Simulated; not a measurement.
Species: the tin ion Sn2+. Configuration: [Kr] 4d9 5s2 5p1 (not the ground configuration). Calculated with a radial shooting solver on a logarithmic mesh with Libxc functionals: scalar-relativistic Kohn-Sham, SCAN, spin-unpolarised, spherical densities, finite nucleus; meta-GGA in the generalised Kohn-Sham scheme; Fermi nuclear charge, rms radius 4.6519 fm.

Normalised radial functions P(r) = r R(r), r in bohr:

```
   r/bohr * 5s (the largest magnitude, 0.777, reaches the edge; | marks zero)
 0.001005                             |*
  0.00134                             |*
 0.001774                             |*
 0.002366                             |*
 0.003155                             | *
 0.004208                             | *
 0.005568                             |  *
 0.007426                             |  *
 0.009905                             |   *
  0.01311                             |   *
  0.01748                             |   *
  0.02331                             |  *
  0.03109                             |*
  0.04114                            *|
  0.05487                         *   |
  0.07319                       *     |
  0.09684                       *     |
   0.1292                           * |
   0.1723                             |   *
   0.2298                             |        *
    0.304                             |      *
   0.4055                           * |
   0.5408                 *           |
   0.7155                *            |
   0.9543                            *|
    1.273                             |               *
    1.698                             |                          *
    2.246                             |                         *
    2.996                             |               *
    3.996                             |     *
    5.287                             | *
    7.052                             *
```

5s: eigenvalue -29.119 eV, 4 radial nodes at r = 0.0363, 0.144, 0.388, 0.975 bohr, <r> = 2.13 bohr, 90 % of the charge inside 3.08 bohr.

Run time: the run behind this needed 0.11 s of wall time on one thread (processor not recorded).
